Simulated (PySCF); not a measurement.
**Dipole moment and polarisability of `OC[C@@H](F)C(F)(F)F`**

C₃H₄F₄O.
Cartesian coordinates in Å at the GFN2-xTB, normal-mode sample at 1000 K level; atoms count from 1:
```
atom  x, y, z in Å
O1     2.190    0.008   -0.474
C2     0.747    0.384   -0.330
C3    -0.179   -0.472    0.483
F4     0.007   -0.415    1.833
C5    -1.545    0.065   -0.099
F6    -1.504    1.307    0.177
F7    -1.415   -0.248   -1.372
F8    -2.610   -0.748    0.437
H9     2.363   -0.464    0.473
H10    0.765    1.372    0.044
H11    0.513    0.498   -1.401
H12   -0.044   -1.496    0.136
```

Level: CAM-B3LYP/def2-SVPD (PySCF), static field, nuclei fixed, core orbitals frozen in the response. The polarisability tensor in these axes (au):

```
x   53.35  0.66 -0.89
y    0.66 43.34 -1.80
z   -0.89 -1.80 45.57
```

Q: Diagonalise the tensor; give its mean and Δα, where Δα² is half the sum of the squared differences of the eigenvalues.

A: Principal values 42.34, 46.40 and 53.53 au; mean 47.42 au = 7.03 Å³ = 7.82 × 10⁻⁴⁰ C²·m²/J; Δα = 9.81 au (21 % of the mean).

Q: What is the dipole moment, and where does it point?

A: (-0.25, 0.12, -0.06) D, 0.29 D in size, pointing from the negative to the positive side. Measured along this direction, the outermost atoms are H9 at the negative end and F8 and F6 at the positive end.

Q: Sum over states: ᾱ = Σ f/ω², ω in Eh. What share falls to these 5 lowest TDDFT singlets (eV, f)? 6.68, 0.0109; 8.38, 0.0104; 8.67, 0.0029; 8.74, 0.0343; 9.04, 0.0121.

A: They add up to 0.76 au, 1.6 % of the 47.42 au; the largest single term is 0.33 au, from the state at 8.74 eV. Terms in order: 0.18, 0.11, 0.03, 0.33, 0.11 au. Higher excitations give the rest. The strengths listed sum to 0.071.

Q: What would n − 1 = 2πNα be for an ideal gas of these molecules at 400 K and 1 atm, electronic part alone?

A: N = p/kT = 1.8347 × 10¹⁹ cm⁻³, so n − 1 = 2π × N × 7.03 × 10⁻²⁴ cm³ = 810 × 10⁻⁶ at long wavelengths, for an ideal gas.

Q: Directions of the eigenvectors, and the extent of the frame along each?

A: Largest value along (0.99, 0.09, -0.13), where the nuclei span 4.93 Å; middle along (0.16, -0.48, 0.87), 3.16 Å; least along (-0.01, 0.88, 0.48), 2.49 Å. The response follows the extents in order.

Q: Give the eigenvalues of the traceless quadrupole moment Θ = ½Σq(3rr − r²1), origin at the centre of nuclear charge.

A: -10.74, 2.24, 8.50 D·Å. The values depend on the origin, since the dipole doesn't vanish. The electronic extent ⟨r²⟩ about the same centre is 922 bohr², a root-mean-square distance of 1.98 Å for the 66 electrons.

This is a thermally displaced structure (GFN2-xTB, normal-mode sample at 1000 K), isolated molecule.

The TDDFT CAM-B3LYP/def2-SVPD run behind this (12 atoms in its input) took 42 s of wall time on one thread (processor not recorded).
